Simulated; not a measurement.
Start from `CB(Cl)Cl` and change one atom or group to get `C[B](Cl)[GeH3]`.

PBE0-D4/def2-TZVP geometries, multiplicity 1.

Scalar relativity is left out up to krypton.

```json
{"property": "HOMO energy (B3LYP/def2-TZVPP) / eV", "`CB(Cl)Cl`": "-8.65"}
{"property": "LUMO energy (PBE0/def2-TZVPP) / eV", "`CB(Cl)Cl`": "-1.21"}
{"property": "LUMO energy (ωB97M-V/def2-TZVPP) / eV", "`CB(Cl)Cl`": "0.90"}
{"property": "ideal-gas entropy at 298 K and 1 bar (rigid rotor, harmonic PBE0-D4/def2-TZVP) / J/(mol·K)", "`CB(Cl)Cl`": "320"}
{"property": "HOMO–LUMO gap (B3LYP/def2-TZVPP) / eV", "`CB(Cl)Cl`": "7.26"}
{"property": "LUMO energy (PBE/def2-TZVPP) / eV", "`CB(Cl)Cl`": "-2.17"}
```

What does the change do to each property? (An estimate is asked.)

The program gave:
```tsv
property	`C[B](Cl)[GeH3]`	shift
HOMO energy (B3LYP/def2-TZVPP) / eV	-7.58	1.07
LUMO energy (PBE0/def2-TZVPP) / eV	-1.69	-0.48
LUMO energy (ωB97M-V/def2-TZVPP) / eV	0.34	-0.56
ideal-gas entropy at 298 K and 1 bar (rigid rotor, harmonic PBE0-D4/def2-TZVP) / J/(mol·K)	372	52
HOMO–LUMO gap (B3LYP/def2-TZVPP) / eV	5.71	-1.55
LUMO energy (PBE/def2-TZVPP) / eV	-2.62	-0.45
```

With PBE0 the HOMO rises by 1.17 eV and the LUMO falls by 0.48 eV, so the gap narrows by about 1.65 eV. PBE moves the HOMO by 0.95 eV and ωB97M-V by 1.30 eV. The zero-point energy changes by 56.2 kJ/mol with +9 modes. Modes under 60 cm⁻¹, often nearly free rotors, make the harmonic entropy too high.

B3LYP here is the variant with VWN-RPA as its local correlation; programs differ in this.

Positive LUMOs are unbound, so they and the gaps depend on the basis.

Wall-clock times of runs on species here (7 to 10 atoms): PBE0-D4/def2-TZVPP single point (2 runs), 1.6 to 3.1 s each; B97M-V/def2-TZVPP single point (2 runs), 5.5 to 9.5 s each; wB97M-V/def2-TZVPP single point (2 runs), 6.5 to 12 s each; PBE0-D4/def2-TZVP relaxation (2 runs), 51 s to 1.7 min each; PBE0-D4/def2-TZVP vibrational analysis (2 runs), 52 s to 2.2 min each. They ran on 4 threads of Arm Neoverse V1. The hosts were shared, so the times are rough. The program was a development build.
